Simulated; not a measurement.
Reactions of C₂H₈NO₂Y (`C[O][Y]([NH2])[O]C`).

Calculated with an electronic-structure code (gas phase, PBE0-D4/def2-TZVP geometries, no zero-point term in ΔE). CCSD(T)/CBS is the MP2 limit (def2-TZVPP, def2-QZVPP) plus CCSD(T) − MP2 in def2-TZVPP, frozen cores. This one scheme is used for every species. DFT in def2-TZVPP. Elements past krypton have def2 core potentials. For Ge, Nb, Y outer-core shells are correlated without core-valence functions, which leaves a few kJ/mol of doubt a bond. Scalar relativity is left out up to krypton. Each species was taken in one conformer, which may not be the lowest.

```json
{"reaction": "`C[O][Y]([NH2])[O]C` + `[CH3][Nb](=[O])([OH])[OH]` → `C[O][Y]([CH3])[O]C` + `[NH2][Nb](=[O])([OH])[OH]`", "CCSD(T)/CBS(def2) (kcal/mol)": "?"}
{"reaction": "`C[O][Y]([NH2])[O]C` + HCl → `C[O][Y]([Cl])[O]C` + NH₃", "CCSD(T)/CBS(def2) (kcal/mol)": "-35.1"}
{"reaction": "`C[O][Y]([NH2])[O]C` + `C[NH][GeH]([Cl])[Cl]` → `C[O][Y]([NH2])[Cl]` + `C[NH][GeH]([Cl])[O]C`", "CCSD(T)/CBS(def2) (kcal/mol)": "?"}
{"reaction": "`C[O][Y]([NH2])[O]C` + NH₃ → `C[O][Y]([NH2])[NH2]` + CH₃OH", "CCSD(T)/CBS(def2) (kcal/mol)": "20.0"}
{"reaction": "`C[O][Y]([NH2])[O]C` + CH₄ → `C[O][Y]([CH3])[O]C` + NH₃", "CCSD(T)/CBS(def2) (kcal/mol)": "29.6"}
{"reaction": "`C[O][Y]([NH2])[O]C` + HCl → `C[O][Y]([NH2])[Cl]` + CH₃OH", "CCSD(T)/CBS(def2) (kcal/mol)": "-15.6"}
{"reaction": "`C[O][Y]([NH2])[O]C` + CH₃OH → `C[O][Y]([O]C)[O]C` + NH₃", "CCSD(T)/CBS(def2) (kcal/mol)": "-19.2"}
```

(1) Fill in the missing values. (Estimate.)

Largest T1 diagnostic: 0.022, for `[NH2][Nb](=[O])([OH])[OH]`.

Results:

(1) The program gave: `C[O][Y]([NH2])[O]C` + `[CH3][Nb](=[O])([OH])[OH]` → `C[O][Y]([CH3])[O]C` + `[NH2][Nb](=[O])([OH])[OH]`: +11.5 kcal/mol; `C[O][Y]([NH2])[O]C` + `C[NH][GeH]([Cl])[Cl]` → `C[O][Y]([NH2])[Cl]` + `C[NH][GeH]([Cl])[O]C`: -7.0 kcal/mol.

Wall-clock times of runs on species here (2 to 16 atoms): PBE0-D4/def2-TZVPP single point (14 runs), 0.2 to 19 s each on 2 to 4 threads, plus one NVIDIA H100 GPU for 5 of the runs; PBE0-D4/def2-TZVP vibrational analysis (10 runs), 1.5 s to 9.1 min each on 2 to 4 threads, plus one NVIDIA H100 GPU for 2 of the runs. They ran on various AMD EPYC and Arm Neoverse processors (where recorded). Some hosts and some GPUs were shared, and the program was a development build.
